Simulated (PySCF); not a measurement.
Several orderings of computed values.

All species are isolated and taken at one optimised geometry, non-relativistic unless stated; the electronic structure was computed with PySCF and density fitting.

Dipoles, sizes and rotational constants follow the conformer. The torsions of the flexible species, by atom-mapped SMILES:
- `[CH3:1][O:2]/[CH:3]=[N:4]/[SiH3:5]`: C1–O2–C3–N4 0°
- `[CH2:1]=[N:2][SiH2:3][O:4][CH3:5]`: C1–N2–Si3–O4 125°, N2–Si3–O4–C5 55°
- `[CH3:1][c:2]1[cH:3][cH:4][cH:5][cH:6][c:7]1[PH2:8]`: H–P8–C7–C6 -116°, H–P8–C7–C6 -23°
- `[CH2:1]=[CH:2][Si:3]1([F:4])[O:5][C:6](=[O:7])[C:8](=[O:9])[O:10]1`: C1–C2–Si3–F4 -170°
- `[CH2:1]=[CH:2][CH:3]1[CH:4]=[CH:5][PH:6][CH:7]=[CH:8]1`: C1–C2–C3–C4 -120°
- `[CH2:1]=[CH:2][PH:3][CH3:4]`: C1–C2–P3–C4 121°

**Question.** Rank by electronic spatial extent ⟨r²⟩ about the centre of nuclear charge, highest first (CAM-B3LYP/def2-SVPD at GFN2-xTB geometries).
A. `Cc1ccccc1P`
B. `C=C[Si]1(F)OC(=O)C(=O)O1`
C. `CO/C=N/[SiH3]`
D. `C=CC1C=CPC=C1`
E. `C=N[SiH2]OC`
F. `C=CPC`

**Answer.** B (1488 bohr²), A (1162 bohr²), D (1115 bohr²), C (730 bohr²), E (642 bohr²), F (452 bohr²).

**Question.** Rank by static isotropic polarisability, lowest first (CAM-B3LYP/def2-SVPD at GFN2-xTB geometries).
A. `C=N[SiH2]OC`
B. `P(C)C=C`
C. `C=CC1C=CPC=C1`
D. `C=C[Si]1(F)OC(=O)C(=O)O1`

**Answer.** A (62.0 au), B (64.5 au), D (75.5 au), C (104.1 au).

**Question.** Rank by HOMO energy, highest first (CAM-B3LYP/def2-SVPD at GFN2-xTB geometries).
A. `C=N[SiH2]OC`
B. `CO/C=N/[SiH3]`
C. `C=CC1C=CPC=C1`
D. `C=CPC`
E. `C=C[Si]1(F)OC(=O)C(=O)O1`

**Answer.** C (-7.77 eV), D (-7.91 eV), A (-8.45 eV), B (-8.86 eV), E (-10.21 eV).

**Question.** Give the two extremes of that set in hartree.

**Answer.** `C=C[Si]1(F)OC(=O)C(=O)O1`: -0.375 Eh; `C=CC1C=CPC=C1`: -0.286 Eh.

**Question.** Rank by HOMO–LUMO gap, lowest first (CAM-B3LYP/def2-SVPD at GFN2-xTB geometries).
A. `Cc1ccccc1P`
B. `C=N[SiH2]OC`
C. `CO/C=N/[SiH3]`
D. `C=C[Si]1(F)OC(=O)C(=O)O1`

**Answer.** A (8.56 eV), B (8.67 eV), D (8.88 eV), C (10.03 eV).

**Question.** By how much do the two ends of that ranking differ?

**Answer.** By 1.47 eV, between `CO/C=N/[SiH3]` and `Cc1ccccc1P`.

**Question.** Rank by smallest rotational constant, highest first (GFN2-xTB).
A. `Cc1ccccc1P`
B. `Clc1cc(C#N)ccc1`
C. `C=CPC`
D. `CO/C=N/[SiH3]`

**Answer.** C (3.110 GHz), D (1.662 GHz), A (0.997 GHz), B (0.680 GHz).

**Question.** Give the two extremes of that set in cm⁻¹.

**Answer.** `N#Cc1cccc(Cl)c1`: 0.0227 cm⁻¹; `C=CPC`: 0.1037 cm⁻¹.

**Question.** Rank by lowest triplet excitation (Tamm–Dancoff), highest first (TDA CAM-B3LYP/def2-SVPD at GFN2-xTB geometries).
A. `C=CC1C=CPC=C1`
B. `C=N[SiH2]OC`
C. `C(=N\[SiH3])/OC`
D. `C=C[Si]1(F)OC(=O)C(=O)O1`

**Answer.** C (5.00 eV), A (4.10 eV), D (3.81 eV), B (3.39 eV).

Wall-clock times: TDDFT B3LYP/def2-SVPD (13 atoms), 30 s; TDDFT CAM-B3LYP/def2-SVPD (6 runs, 11 to 17 atoms), 32 to 69 s each. They ran on one thread of various Arm Neoverse processors (where recorded). Each time covers all that its run computed. Some hosts were shared, so the times are rough.
